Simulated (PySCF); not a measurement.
trans-RuCl2(CO)4, C₄Cl₂O₄Ru (singlet state).
Bonds: Ru1–Cl2, Ru1–Cl3, Ru1–C4, Ru1–C6, Ru1–C8, Ru1–C10, C4–O5, C6–O7, C8–O9, C10–O11.

Method used: PySCF 2.14.0, PBE0-D3(BJ)/def2-SVP geometry optimisation, gas phase, def2 core potentials past Kr.

List the bond lengths and angles at this level.

| bond | length (bohr) |
| --- | --- |
| Ru1–Cl2, Ru1–Cl3 | 4.545 |
| Ru1–C4 and 3 like bonds | 3.699 |
| C4–O5 and 3 like bonds | 2.136 |

Bonds in one row agree within 0.02 bohr and their mean is given. A selection of angles:
| angle | degrees |
| --- | --- |
| Cl2–Ru1–Cl3 | 179.8 |
| Cl2–Ru1–C4 | 90.0 |
| C4–Ru1–C6 | 179.7 |
| C4–Ru1–C8 | 90.0 |
| Ru1–C4–O5 | 179.9 |

Ru1 (ruthenium bonded to 4 C and 2 Cl) is octahedral (the three widest angles are 179.8°, 179.7° and 179.7°, the others run from 89.6° to 90.4°). All 4 C–O bonds measure 1.130 Å. All 4 C–Ru bonds measure 1.957 to 1.958 Å.

Point group: D4h (tolerance 0.08 Å). No PBE0-D3(BJ)/def2-SVP frequencies stand behind this structure, so it isn't proved a minimum.

Timing: the PBE0-D3(BJ)/def2-SVP geometry optimisation behind this (11 atoms in its input) needed 5 min of wall time on one thread of Intel Xeon at 2.7 GHz, with a peak memory of 0.84 GiB. The host was shared with other jobs.
